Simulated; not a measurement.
Relaxation of [BFH]+ (intended: bonds B1–F2, B1–H3; every atom displaced at random, sigma 0.10 A). Method: Hartree-Fock/6-31G, restricted as run.

Input:
```yaml
crystal:
  periodic: [false, false, false]
  atoms:
    - { symbol: B, position_ang: [0.0256, -0.1033, 0.105] }
    - { symbol: F, position_ang: [1.1939, 0.0752, -0.0589] }
    - { symbol: H, position_ang: [-1.2195, 0.028, -0.0461] }
basis:
  gaussian: { orbitals: "6-31G" }
hamiltonian:
  xc: hf
total_charge: 1
magnetization:
  spin_polarized: false
relax:
  f_tol: 0.004
  max_steps: 150
  escape_saddle: false
```

Output:

```
[...]
integrals: 0.00 GiB planned
257 factors; integrals over basis functions are off by at most 2.1e-4 eV
mean field: 0.04 GiB planned
mean field evaluation 1: about -3377.3320 eV, gradient 5.9e1 eV
mean field evaluation 2: about -3377.3323 eV, gradient 5.9e1 eV
mean field evaluation 4: about -3383.2711 eV, gradient 1.9e0 eV
mean field evaluation 8: about -3383.2867 eV, gradient 5.0e-3 eV
mean field -3383.28669722 eV, -124.3334928486 hartree, gradient 1.3e-5 eV, S^2 0.000000; 0 other end points of the search recorded, 0 dependent functions left out
the calculation of the forces begins
reference -3383.28669722 eV, -124.3334928486 hartree; 7, 7 occupied and 13, 13 virtual orbitals, 257 factors
relax step   1: F+E_penalty+E_count = -3383.28669722 eV  Δ(F+E_penalty+E_count) = +0.000e0 eV  max|allowed force component| = 6.637e0 eV/Å  Δτ_max = 0.0000 Å  (28 SCF iters, accepted)
these checks for a lower state are left out or cut short: starts, cluster_reference, orbital_swaps, neighbouring_geometries, increment
integrals: 0.00 GiB planned
257 factors; integrals over basis functions are off by at most 1.7e-4 eV
mean field: 0.04 GiB planned
mean field evaluation 16: about -3383.6104 eV, gradient 7.4e-6 eV
mean field -3383.61044338 eV, -124.3453903007 hartree, gradient 1.4e-5 eV, S^2 0.000000; 0 other end points of the search recorded, 0 dependent functions left out
the calculation of the forces begins
reference -3383.61044338 eV, -124.3453903007 hartree; 7, 7 occupied and 13, 13 virtual orbitals, 257 factors
relax step   2: F+E_penalty+E_count = -3383.61044338 eV  Δ(F+E_penalty+E_count) = -3.237e-1 eV  max|allowed force component| = 1.076e0 eV/Å  Δτ_max = 0.0707 Å  (26 SCF iters, accepted)
these checks for a lower state are left out or cut short: starts, cluster_reference, orbital_swaps, neighbouring_geometries, increment
integrals: 0.00 GiB planned
257 factors; integrals over basis functions are off by at most 1.6e-4 eV
mean field: 0.04 GiB planned
mean field -3383.66254654 eV, -124.3473050565 hartree, gradient 1.4e-5 eV, S^2 0.000000; 0 other end points of the search recorded, 0 dependent functions left out
the calculation of the forces begins
reference -3383.66254654 eV, -124.3473050565 hartree; 7, 7 occupied and 13, 13 virtual orbitals, 257 factors
relax step   3: F+E_penalty+E_count = -3383.66254654 eV  Δ(F+E_penalty+E_count) = -5.210e-2 eV  max|allowed force component| = 5.335e-1 eV/Å  Δτ_max = 0.0524 Å  (26 SCF iters, accepted)
these checks for a lower state are left out or cut short: starts, cluster_reference, orbital_swaps, neighbouring_geometries, increment
integrals: 0.00 GiB planned
257 factors; integrals over basis functions are off by at most 1.6e-4 eV
mean field: 0.04 GiB planned
mean field -3383.67465462 eV, -124.3477500203 hartree, gradient 2.6e-5 eV, S^2 0.000000; 0 other end points of the search recorded, 0 dependent functions left out
the calculation of the forces begins
reference -3383.67465462 eV, -124.3477500203 hartree; 7, 7 occupied and 13, 13 virtual orbitals, 257 factors
relax step   4: F+E_penalty+E_count = -3383.67465462 eV  Δ(F+E_penalty+E_count) = -1.211e-2 eV  max|allowed force component| = 3.149e-1 eV/Å  Δτ_max = 0.0332 Å  (20 SCF iters, accepted)
these checks for a lower state are left out or cut short: starts, cluster_reference, orbital_swaps, neighbouring_geometries, increment
integrals: 0.00 GiB planned
257 factors; integrals over basis functions are off by at most 1.6e-4 eV
mean field: 0.04 GiB planned
mean field evaluation 32: about -3383.6737 eV, gradient 6.4e-1 eV
mean field -3383.67575670 eV, -124.3477905208 hartree, gradient 1.5e-5 eV, S^2 0.000000; 0 other end points of the search recorded, 0 dependent functions left out
the calculation of the forces begins
reference -3383.67575670 eV, -124.3477905208 hartree; 7, 7 occupied and 13, 13 virtual orbitals, 257 factors
relax step   5: F+E_penalty+E_count = -3383.67575670 eV  Δ(F+E_penalty+E_count) = -1.102e-3 eV  max|allowed force component| = 5.709e-2 eV/Å  Δτ_max = 0.0085 Å  (21 SCF iters, accepted)
these checks for a lower state are left out or cut short: starts, cluster_reference, orbital_swaps, neighbouring_geometries, increment
integrals: 0.00 GiB planned
257 factors; integrals over basis functions are off by at most 1.6e-4 eV
mean field: 0.04 GiB planned
mean field -3383.67577695 eV, -124.3477912650 hartree, gradient 1.4e-5 eV, S^2 0.000000; 0 other end points of the search recorded, 0 dependent functions left out
the calculation of the forces begins
reference -3383.67577695 eV, -124.3477912650 hartree; 7, 7 occupied and 13, 13 virtual orbitals, 257 factors
relax step   6: F+E_penalty+E_count = -3383.67577695 eV  Δ(F+E_penalty+E_count) = -2.025e-5 eV  max|allowed force component| = 5.927e-3 eV/Å  Δτ_max = 0.0007 Å  (20 SCF iters, accepted)
these checks for a lower state are left out or cut short: starts, cluster_reference, orbital_swaps, neighbouring_geometries, increment
integrals: 0.00 GiB planned
257 factors; integrals over basis functions are off by at most 1.6e-4 eV
mean field: 0.04 GiB planned
mean field -3383.67577764 eV, -124.3477912905 hartree, gradient 2.0e-5 eV, S^2 0.000000; 0 other end points of the search recorded, 0 dependent functions left out
the calculation of the forces begins
reference -3383.67577764 eV, -124.3477912905 hartree; 7, 7 occupied and 13, 13 virtual orbitals, 257 factors
relax step   7: F+E_penalty+E_count = -3383.67577764 eV  Δ(F+E_penalty+E_count) = -6.928e-7 eV  max|allowed force component| = 8.315e-5 eV/Å  Δτ_max = 0.0001 Å  (13 SCF iters, accepted)
integrals: 0.00 GiB planned
257 factors; integrals over basis functions are off by at most 1.6e-4 eV
mean field: 0.04 GiB planned
mean field -3383.67577764 eV, -124.3477912905 hartree, gradient 2.0e-5 eV, S^2 0.000000; 1 other end points of the search recorded, 0 dependent functions left out
the calculation of the forces begins
reference -3383.67577764 eV, -124.3477912905 hartree; 7, 7 occupied and 13, 13 virtual orbitals, 257 factors
Total energy: -3383.67577764 eV, -124.3477912905 hartree
Atom 0 at    -0.028399    -0.000640     0.000203 Å, force    -0.000083    -0.000067     0.000067 eV/Å
Atom 1 at     1.218845     0.026314    -0.009007 Å, force     0.000020     0.000033    -0.000033 eV/Å
Atom 2 at    -1.190446    -0.025774     0.008805 Å, force     0.000063     0.000035    -0.000034 eV/Å
Dipole moment:    -0.945112    -0.020423     0.006977 e Å
```

Vibrations at the relaxed geometry, end of the output:

```
reference -3383.67568341 eV, -124.3477878277 hartree; 7, 7 occupied and 13, 13 virtual orbitals, 257 factors
these checks for a lower state are left out or cut short: stability, starts, cluster_reference, orbital_swaps, neighbouring_geometries, increment
integrals: 0.00 GiB planned
257 factors; integrals over basis functions are off by at most 1.6e-4 eV
mean field: 0.04 GiB planned
mean field -3383.67568390 eV, -124.3477878456 hartree, gradient 2.3e-6 eV, S^2 0.000000; 0 other end points of the search recorded, 0 dependent functions left out
the calculation of the forces begins
reference -3383.67568390 eV, -124.3477878456 hartree; 7, 7 occupied and 13, 13 virtual orbitals, 257 factors
Total energy: -3383.67577764 eV, -124.3477912905 hartree
Atom 0 at    -0.028399    -0.000640     0.000203 Å, force    -0.000083    -0.000067     0.000067 eV/Å
Atom 1 at     1.218845     0.026314    -0.009007 Å, force     0.000021     0.000032    -0.000032 eV/Å
Atom 2 at    -1.190446    -0.025774     0.008805 Å, force     0.000062     0.000035    -0.000035 eV/Å
Dipole moment:    -0.945111    -0.020423     0.006977 e Å
Vibrations: 789.59 789.59 1528.18 3025.11 cm⁻¹, zero-point energy 0.380165 eV
```

Outcome: the intended bonds are there; minimum. Bonds are judged by distance (1.2 times the sum of covalent radii, 1.32 for bridging hydrogen, 1.5 where pieces are held stiffly; atoms across a flat four-ring of two O, N, S or halogen bridges, and doubly bridged s-block atoms, are not joined).
